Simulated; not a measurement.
Reactions of CH9NO2Si2, SMILES `CN([SiH2]O)[SiH2]O`.

Computed with an electronic-structure code on PBE0-D4/def2-TZVP structures; ΔE is electronic, products minus reactants. CCSD(T)/CBS is the MP2 limit (def2-TZVPP, def2-QZVPP) plus CCSD(T) − MP2 in def2-TZVPP, frozen cores. This one scheme is used for every species. Functionals use def2-TZVPP. B3LYP here is the variant with VWN-RPA as its local correlation; programs differ in this. For Ge outer-core shells are correlated without core-valence functions, which leaves a few kJ/mol of doubt a bond. Scalar relativity is left out up to krypton. Each species was taken in one conformer, which may not be the lowest.

```tsv
reaction	MP2/CBS(def2) (eV)	B3LYP-D4 (eV)	HF/CBS(def2) (eV)
`CN([SiH2]O)[SiH2]O` → `CN([SiH3])[SiH](O)O`	-0.11	-0.11	-0.15
`CN([SiH2]O)[SiH2]O` + `C[SiH](O)O[SiH3]` → `C[SiH](O)O[SiH2]O` + `CN([SiH3])[SiH2]O`	-0.09	-0.07	-0.08
`CN([SiH2]O)[SiH2]O` + `OBN[SiH3]` → `OBN[SiH2]O` + `CN([SiH3])[SiH2]O`	0.08	0.10	0.07
`CN([SiH2]O)[SiH2]O` + `COBO` → `CN([SiH3])[SiH2]O` + `OBOCO`	1.74	1.64	1.63
`CN([SiH2]O)[SiH2]O` → `CN[SiH2]O` + `O[SiH]`	2.84	2.57	2.51
`CN([SiH2]O)[SiH2]O` + `F[SiH2][GeH3]` → `O[SiH2][SiH2]F` + `C[N]([GeH3])[SiH2]O`	0.92	0.93	0.86
`CN([SiH2]O)[SiH2]O` + `[NH2][GeH2][OH]` → `O[SiH2][NH][GeH2][OH]` + `CN[SiH2]O`	-0.18	-0.19	-0.23
`CN([SiH2]O)[SiH2]O` + `O[SiH](F)F` → `O[SiH2]O[SiH](F)F` + `CN[SiH2]O`	-0.58	-0.61	-0.88
`CN([SiH2]O)[SiH2]O` + `O[Si](F)(F)[SiH3]` → `O[SiH2][Si](O)(F)F` + `CN([SiH3])[SiH2]O`	0.30	0.29	0.25
`CN([SiH2]O)[SiH2]O` + `[CH3][AlH][OH]` → `[CH3][AlH][O][SiH2]O` + `CN[SiH2]O`	-0.64	-0.67	-0.96
```

Problem. Give the CCSD(T)/CBS values in the same order. (Best estimate.)

Solution. Computed: -0.13, -0.09, 0.08, 1.67, 2.65, 0.91, -0.18, -0.60, 0.31, -0.65 eV.

Largest T1 diagnostic: 0.016, for `O[SiH]`.

Wall-clock times of runs on species here (4 to 15 atoms): PBE0-D4/def2-TZVPP single point (22 runs), 0.3 to 10 s each on 2 to 4 threads, plus one NVIDIA H100 GPU for 7 of the runs; PBE0-D4/def2-TZVP vibrational analysis (11 runs), 6 s to 2.4 min each on 2 to 4 threads, plus one NVIDIA H100 GPU for one of the runs. They ran on various AMD EPYC, Arm Neoverse and Intel Xeon processors (where recorded). Some hosts and some GPUs were shared, and the program was a development build.
